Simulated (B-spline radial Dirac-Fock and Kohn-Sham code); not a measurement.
# Form factor and incoherent scattering function of Si⁴⁺

System: the Si⁴⁺ ion, [He] 2s2 2p6, inside a Watson sphere of charge -4 and radius 2.7 Å (a model of the Madelung potential; inside it an electron's potential energy is raised by 21.3 eV).

Model: relativistic Hartree-Fock (Dirac-Fock) wave functions, averaged over the configuration. Program: a B-spline atomic structure program. f₀ is the Fourier transform of the spherical electron density, S the Waller-Hartree incoherent function, and s = sin θ/λ. The electron scattering factor follows from the Mott-Bethe formula f_e = 0.023934 Å⁻¹·(Z − f₀)/s².

| s (Å⁻¹) | f₀ | S | f_e (Å) |
| --- | --- | --- | --- |
| 0 | 10.000 | 0.000 | – |
| 0.05 | 9.947 | 0.063 | 38.801 |
| 0.1 | 9.791 | 0.247 | 10.075 |
| 0.15 | 9.538 | 0.542 | 4.746 |
| 0.2 | 9.201 | 0.928 | 2.872 |
| 0.25 | 8.793 | 1.384 | 1.994 |
| 0.3 | 8.332 | 1.888 | 1.507 |
| 0.35 | 7.833 | 2.419 | 1.205 |
| 0.4 | 7.312 | 2.957 | 1.000 |
| 0.45 | 6.786 | 3.489 | 0.853 |
| 0.5 | 6.267 | 4.001 | 0.740 |
| 0.6 | 5.287 | 4.938 | 0.579 |
| 0.7 | 4.428 | 5.734 | 0.468 |
| 0.8 | 3.710 | 6.385 | 0.385 |
| 0.9 | 3.133 | 6.905 | 0.321 |
| 1 | 2.682 | 7.314 | 0.271 |
| 1.1 | 2.334 | 7.635 | 0.231 |
| 1.2 | 2.070 | 7.890 | 0.198 |
| 1.4 | 1.717 | 8.265 | 0.150 |
| 1.6 | 1.507 | 8.536 | 0.117 |
| 1.8 | 1.369 | 8.752 | 0.093 |
| 2 | 1.265 | 8.936 | 0.076 |
| 2.5 | 1.054 | 9.301 | 0.050 |
| 3 | 0.864 | 9.557 | 0.035 |
| 3.5 | 0.696 | 9.725 | 0.026 |
| 4 | 0.554 | 9.831 | 0.020 |
| 5 | 0.348 | 9.936 | 0.013 |
| 6 | 0.221 | 9.975 | 0.009 |

f₀ starts at the number of electrons, 10, and has fallen to half at s ≈ 0.63 Å⁻¹. The sum of ⟨r²⟩ over the electrons is 2.886 bohr². For an ion f_e diverges as s goes to zero, because of the net charge.

Values without a named source are computed, but for edge energies of neutral atoms, which are taken from tables.
